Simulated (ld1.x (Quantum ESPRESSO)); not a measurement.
**Transferability test, ultrasoft potential for argon (Ar)**

* Element: Ar (Z = 18)
* Generator: ld1.x (Quantum ESPRESSO) 7.5
* Type: ultrasoft
* Functional: PBE
* Relativity: scalar-relativistic
* Frozen core: [He]
* Valence charge: 16
* Reference configuration: 2s2 2p6 3s2 3p6
* Partial waves: 2s (bound): rcut 0.55, rcutus 0.60 bohr; 3s (bound): rcut 0.55, rcutus 0.60 bohr; 2p (bound): rcut 0.60, rcutus 0.70 bohr; 3p (bound): rcut 0.60, rcutus 0.70 bohr
* Local potential: all-electron potential smoothed inside 0.65 bohr (lloc = -1)
* Core correction: none
* Augmentation charge: PSQ, radius 0.50 bohr

Energies are relative to the spin-unpolarised reference configuration 2s2 2p6 3s2 3p6; without spin polarisation the order of configurations can differ from experiment.

Its overlap operator is not positive definite in a basis up to 400 Ry (lowest eigenvalue s -11.30), so the file is unfit for use: the generalised eigenproblem breaks down once the basis is large enough, and its test numbers describe a broken file.

```
valence configuration  charge  ΔE all-electron (eV)  error AE − PS (meV)
      2s2 2p6 3s2 3p5      +1                16.058                 -6.1
      2s2 2p6 3s2 3p4      +2                44.717                  -63
      2s2 2p6 3s2 3p3      +3                87.301                 -277
      2s2 2p5 3s2 3p6      +1               249.772                +1947
      2s2 2p6 3s1 3p6      +1                30.673                  -77
      2s2 2p6 3s2 3p2      +4               144.936                 -885
      2s1 2p6 3s2 3p6      +1               314.691                 +525
```

Levels in the configuration 2s2 2p6 3s1 3p6:

```json
{"level": "2s", "all-electron (eV)": "-312.136", "pseudo (eV)": "-312.279"}
{"level": "2p", "all-electron (eV)": "-245.043", "pseudo (eV)": "-244.975"}
{"level": "3s", "all-electron (eV)": "-37.321", "pseudo (eV)": "-37.470"}
{"level": "3p", "all-electron (eV)": "-22.668", "pseudo (eV)": "-22.610"}
```

The ghost test of this file was not conclusive.

The calculation behind this took 4.3 s of wall time on one thread (processor not recorded).
